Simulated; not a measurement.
Geometry optimisation, DFT PBE, scalar-relativistic, plane waves, PAW.

The input (input.yaml):

```yaml
crystal:
  lattice:
    - [7.67918, 0.0, 0.0]
    - [0.0, 7.67918, 0.0]
    - [0.0, 0.0, 19.254362]
  atoms:
    - { symbol: H, position: [0.409392, 0.0, 0.0519363] }
    - { symbol: H, position: [0.090608, 0.0, 0.0519363] }
    - { symbol: H, position: [0.909392, 0.0, 0.0519363] }
    - { symbol: H, position: [0.590608, 0.0, 0.0519363] }
    - { symbol: H, position: [0.409392, 0.5, 0.0519363] }
    - { symbol: H, position: [0.090608, 0.5, 0.0519363] }
    - { symbol: H, position: [0.909392, 0.5, 0.0519363] }
    - { symbol: H, position: [0.590608, 0.5, 0.0519363] }
    - { symbol: Si, position: [0.25, 0.0, 0.0968871] }
    - { symbol: Si, position: [0.75, 0.0, 0.0968871] }
    - { symbol: Si, position: [0.25, 0.5, 0.0968871] }
    - { symbol: Si, position: [0.75, 0.5, 0.0968871] }
    - { symbol: Si, position: [0.25, 0.25, 0.1673906] }
    - { symbol: Si, position: [0.75, 0.25, 0.1673906] }
    - { symbol: Si, position: [0.25, 0.75, 0.1673906] }
    - { symbol: Si, position: [0.75, 0.75, 0.1673906] }
    - { symbol: Si, position: [0.0, 0.25, 0.2378941] }
    - { symbol: Si, position: [0.5, 0.25, 0.2378941] }
    - { symbol: Si, position: [0.0, 0.75, 0.2378941] }
    - { symbol: Si, position: [0.5, 0.75, 0.2378941] }
    - { symbol: Si, position: [0.0, 0.0, 0.3083977] }
    - { symbol: Si, position: [0.5, 0.0, 0.3083977] }
    - { symbol: Si, position: [0.0, 0.5, 0.3083977] }
    - { symbol: Si, position: [0.5, 0.5, 0.3083977] }
    - { symbol: Si, position: [0.25, 0.0969069, 0.3768237] }
    - { symbol: Si, position: [0.75, 0.0969069, 0.3768237] }
    - { symbol: Si, position: [0.25, 0.4030931, 0.3581266] }
    - { symbol: Si, position: [0.75, 0.4030931, 0.3581266] }
    - { symbol: H, position: [0.25, 0.4689802, 0.4287009] }
    - { symbol: H, position: [0.75, 0.4689802, 0.4287009] }
    - { symbol: Cl, position: [0.5089976, 0.4885006, 0.4219492], spin: 1.0 }
magnetization:
  spin_polarized: true
basis:
  ecutwfc: 420.0
kpoints:
  mp_grid: { grid: [2, 2, 1] }
hamiltonian:
  xc: pbe
  pseudopotentials: { kind: paw, paw: { folder: soft_1 } }
scf:
  occupations: { method: gaussian, width: 0.02 }
  lower_state_search: "off"
relax:
  f_tol: 0.03
  max_steps: 60
  adjacent_minimum: "off"
  constraints: [{ sites: [0, 1, 2, 3, 4, 5, 6, 7, 8, 9, 10, 11] }]
```

Run as:

```bash
$ dft run input.yaml --threads 4 --pin off --max-ram 10240MiB --backend cpu --events-out ev --progress --plain --runs-dir out
```

**Question.** Where does it end, and by what steps?

**Answer.** The run converged. Limits of this set-up: coarse k mesh, thin slab, slab without dipole correction, a typed lattice constant that wasn't relaxed here. After 26 steps the energy has fallen by 5.198 eV; Cl31 moved furthest, 2.31 Å. Parted: Si18–Si22 (2.35 → 3.16 Å), Si24–Cl31 (2.19 → 3.40 Å), Si27–Cl31 (2.43 → 3.83 Å), Si28–Cl31 (2.32 → 3.53 Å). Joined: Si18–Si25 (3.50 → 2.48 Å), Si22–Cl31 (4.34 → 2.12 Å).

```csv
step,energy less start (eV),largest force component (eV/Å),accepted
0,0.0000,3.479,yes
1,-1.5430,2.111,yes
2,-2.4859,1.247,yes
3,-2.9534,0.604,yes
4,-3.1961,0.389,yes
5,-3.3906,0.349,yes
6,-3.5935,0.345,yes
7,-3.8053,0.297,yes
8,-3.9424,0.293,yes
9,-4.0663,0.335,yes
10,-4.1810,0.346,yes
11,-4.2925,0.342,yes
12,-4.4028,0.310,yes
13,-4.5038,0.254,yes
14,-4.5850,0.241,yes
15,-4.6916,0.293,yes
16,-4.7821,0.393,yes
17,-4.8873,0.378,yes
18,-5.0283,0.405,yes
19,-5.1296,0.293,yes
20,-5.1234,0.935,no
21,-5.1748,0.280,yes
22,-5.1909,0.056,yes
23,-5.1933,0.036,yes
24,-5.1960,0.048,yes
25,-5.1976,0.048,yes
26,-5.1983,0.023,yes
```

```xyz
31
Lattice="7.6792 0.0000 0.0000 0.0000 7.6792 0.0000 0.0000 0.0000 19.2544" Properties=species:S:1:pos:R:3
H 3.144 0.000 1.000
H 0.696 0.000 1.000
H 6.983 0.000 1.000
H 4.535 0.000 1.000
H 3.144 3.840 1.000
H 0.696 3.840 1.000
H 6.983 3.840 1.000
H 4.535 3.840 1.000
Si 1.920 0.000 1.865
Si 5.759 0.000 1.865
Si 1.920 3.840 1.865
Si 5.759 3.840 1.865
Si 1.885 1.940 3.143
Si 5.667 1.884 3.215
Si 1.994 5.761 3.267
Si 5.807 5.765 3.263
Si -0.040 1.924 4.429
Si 3.714 1.852 4.580
Si 0.076 5.722 4.618
Si 3.918 5.767 4.700
Si 0.256 0.030 5.858
Si 4.108 -0.507 6.645
Si 0.062 3.740 5.923
Si 3.884 3.764 5.904
Si 2.349 0.927 6.428
Si 5.928 0.917 6.483
Si 2.002 3.172 7.121
Si 5.805 3.159 7.097
H 1.932 3.428 8.595
H 5.812 3.442 8.566
Cl 4.218 6.018 8.423
```

Whether the end is a true minimum wasn't checked by a vibrational analysis.

Run time: 7.6 min on 4 threads of Arm Neoverse V1 (shared host), peak memory 2.3 GiB.
